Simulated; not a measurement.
`CO[SiH2]C` + `O[SiH3]` → `CO[SiH2]O[SiH3]` + CH₄ at 400 K and 1 bar (ligand exchange at the Si–C bond).

Gas-phase electronic energies from the program, PBE0-D4/def2-TZVP geometries. CCSD(T)/CBS adds triple-zeta CCSD(T) − MP2 to the extrapolated MP2 energy (def2 sets, frozen cores). This one scheme is used for every species. Each species was taken in one conformer, which may not be the lowest.

```json
{"species": "`CO[SiH2]C`", "CCSD(T)/CBS energy (Eh)": "-445.20896", "H − E (kJ/mol)": "284.1", "S (J/(mol·K))": "369.4"}
{"species": "`O[SiH3]`", "CCSD(T)/CBS energy (Eh)": "-366.69042", "H − E (kJ/mol)": "120.0", "S (J/(mol·K))": "276.4"}
{"species": "`CO[SiH2]O[SiH3]`", "CCSD(T)/CBS energy (Eh)": "-771.48835", "H − E (kJ/mol)": "275.8", "S (J/(mol·K))": "437.3"}
{"species": "CH₄", "CCSD(T)/CBS energy (Eh)": "-40.46206", "H − E (kJ/mol)": "131.3", "S (J/(mol·K))": "197.2"}
```

H − E and S are ideal-gas, rigid-rotor, harmonic terms from PBE0-D4/def2-TZVP, for one conformer and one mirror image of each species. 1 Eh = 2625.50 kJ/mol, R = 8.31446 J/(mol·K).

Task: By hand: ΔE, ΔH, ΔS and ΔG.

Result: ΔE = (-771.48835) + (-40.46206) − (-445.20896) − (-366.69042) = -0.05103 Eh = -134.0 kJ/mol. Δ(H − E) = 275.8 + 131.3 − 284.1 − 120.0 = 3.0, so ΔH = -131.0 kJ/mol. ΔS = 437.3 + 197.2 − 369.4 − 276.4 = -11.3 J/(mol·K). ΔG = -131.0 − 400 × (-11.3)/1000 = -126.5 kJ/mol.

Task: By hand: the equilibrium constant, and the temperature at which ΔG would vanish if ΔH and ΔS stayed fixed.

Result: log₁₀ K = −ΔG/(RT ln 10) = 16.5. ΔG = 0 at ΔH/ΔS = 11593 K, far beyond where these terms or the molecules hold.

The number of gas molecules stays the same, so ΔS is small and ΔH decides. A doubt of 5 kJ/mol in ΔE shifts log₁₀ K by 0.7 here. Other conformers and mirror images would add mixing entropy, several J/(mol·K) or more a flexible species. Modes under 60 cm⁻¹, often nearly free rotors, make the harmonic entropy too high. These are equilibria of isolated gas molecules and say nothing of rates. Largest T1 diagnostic: 0.011 (customary marks: 0.02 for closed shells, 0.045 for open ones).

Wall times of runs on species here (5 to 13 atoms): PBE0-D4/def2-TZVP relaxation (4 runs), 0.85 s to 2.4 min each; PBE0-D4/def2-TZVP vibrational analysis (4 runs), 1.7 s to 3.3 min each. They ran on 2 to 4 threads of Arm Neoverse V1 or Arm Neoverse V2 (where recorded). Some hosts were shared, so the times are rough. The program was a development build.
